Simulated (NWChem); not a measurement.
|  | SMILES | formula | geometry optimised at |
|---|---|---|---|
| A | O=C[Si](O)(O)O | CH4O4Si | B3LYP/6-31G* (spherical d) |
| B | F/C(Br)=C\Cl | C2HBrClF | PBE-D3(BJ)/def2-SVP |
| C | [Cl][PbH] | PbHCl, singlet | PBE0/def2-SVP |
| D | C1C(F)=C(C1)Cl | C4H4ClF | PBE-D3(BJ)/def2-SVP |

### Question
Rank by dipole moment, lowest first, as NWChem gives it at B97-2/def2-SVP; def2 core potentials past Kr. Flexible species stand in one conformer each, which need not be the lowest.

### Answer
B (1.35 D), A (1.73 D), D (2.13 D), C (3.79 D)
